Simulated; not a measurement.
Results of a calculation; reference values are marked as such.
Task: Valence configurations of the lawrencium ion Lr2+ (all share [Rn]). Code: a radial shooting solver on a logarithmic mesh with Libxc functionals. Model: scalar-relativistic Kohn-Sham, BLYP, spin-unpolarised, spherical densities, point nucleus. Order these by energy: 5f14 7s1; 5f13 6d1 7s1; 5f13 7s2; 5f12 7s1 7p2; 5f13 7s1 7p1; 5f14 7s0.5 7p0.5; 5f14 6d0.5 7s0.5; 5f11 7s1 7p3; 5f13.5 7s1 7p0.5; 5f14 6d1.

Result: From the lowest, in eV above it: 5f14 7s1 0.000; 5f14 6d0.5 7s0.5 1.476; 5f14 6d1 3.017; 5f14 7s0.5 7p0.5 3.397; 5f13.5 7s1 7p0.5 9.051; 5f13 7s2 12.310; 5f13 6d1 7s1 14.395; 5f13 7s1 7p1 19.886; 5f12 7s1 7p2 47.135; 5f11 7s1 7p3 82.111. NIST lists [Rn] 5f14 7s1 as the ground configuration; this level of theory agrees among the configurations tried. The energies are those of spherical spin-averaged densities, not of single terms.

Time and hardware: 10 timed runs behind this took 0.21 to 0.31 s of wall time each (median 0.27 s), on one thread (processor not recorded).
